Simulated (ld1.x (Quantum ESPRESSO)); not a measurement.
Pseudopotential generation for Ce: ultrasoft, LDA (PZ), fully relativistic.

cerium, ultrasoft, made with ld1.x (Quantum ESPRESSO) 7.5 (LDA (PZ), fully relativistic). Core [Kr] 4d10, reference 4f1 5s2 5p6 5d1 6s1 6p1. Waves: 5s (bound): rcut 1.95, rcutus 2.25 bohr; 6s (bound): rcut 1.95, rcutus 2.25 bohr; 5p (bound): rcut 2.25, rcutus 2.50 bohr; 6p (bound): rcut 2.25, rcutus 2.50 bohr; 5d (bound): rcut 1.75, rcutus 2.30 bohr; 5d channel at 1.4 Ry: rcut 1.75, rcutus 2.30 bohr; 4f (bound): rcut 0.70, rcutus 0.95 bohr; 4f channel at 4.65 Ry: rcut 0.70, rcutus 0.95 bohr. Local part: all-electron potential smoothed inside 2.40 bohr (lloc = -2). Core correction: none. Augmentation charge: PSQ, radius 0.65 bohr.

Open shells are filled in proportion to 2j + 1 (rel_dist='average').

Problem. Does this generation succeed?

Solution. No. ld1.x (Quantum ESPRESSO) 7.5 stopped with "chargeps: negative rho": the spherical valence density built from the smooth waves and the augmentation charge turned negative at some radius.

Timing: the calculation behind this lasted 0.21 s of wall time on one thread (processor not recorded).
